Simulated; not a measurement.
Coupled-cluster diagnostics for Ru(C5H4Me)(CO)2(COMe) (C₁₀H₁₀O₃Ru).

Geometry of the singlet (PBE-D4/def2-SVP):

```xyz
24

Ru   -0.271    0.138   -0.412
C     1.556    0.903    0.835
C     2.999    0.801    0.440
C     0.672    1.997    0.588
C    -0.604    1.717    1.214
C    -0.499    0.451    1.865
C     0.805   -0.075    1.602
H     3.284   -0.244    0.208
H     3.652    1.148    1.269
H     3.221    1.423   -0.447
H     0.927    2.907    0.030
H    -1.485    2.369    1.213
H    -1.304   -0.055    2.410
H     1.202   -1.029    1.973
C     0.635   -1.153   -1.382
O     1.291   -1.928   -1.961
C    -0.969    0.891   -1.966
O    -1.378    1.383   -2.941
C    -2.062   -0.943   -0.329
C    -2.161   -2.306   -0.992
O    -3.006   -0.464    0.270
H    -3.178   -2.725   -0.863
H    -1.919   -2.216   -2.070
H    -1.408   -2.993   -0.554
```

In the def2 sets Ru takes a core potential; there is no spin–orbit coupling. Correlated methods freeze 13 core orbitals; core or outer-core shells of Ru are correlated, in sets that lack core-valence functions.

(1) Estimate the CCSD(T) correlation energy, the shares of MP2 and (T), T1 and the reference's ⟨S²⟩ for: charge 0, singlet, own geometry in def2-SVP; and the rough time on 2 threads of AMD EPYC 7R13 on a shared host and a share (18 GiB) of an NVIDIA H100 80GB HBM3.

Results:

(1) 
```json
{"state": "charge 0, singlet, own geometry", "basis": "def2-SVP", "correlation (eV)": "-68.183", "MP2 share (%)": "96.5", "(T) share (%)": "4.7", "T1": "0.024", "⟨S²⟩ (pure)": "0.00 (0.00)", "wall time": "15 s", "remarks": "test for broken spin undecided"}
```
Customary marks for T1 are 0.02 (closed shells), 0.045 (open shells) and about 0.05 (3d metals). T1 exceeds 0.02 in 1 of 1 rows and 0.045 in 0; the higher it lies, the less the single-reference result can be trusted.
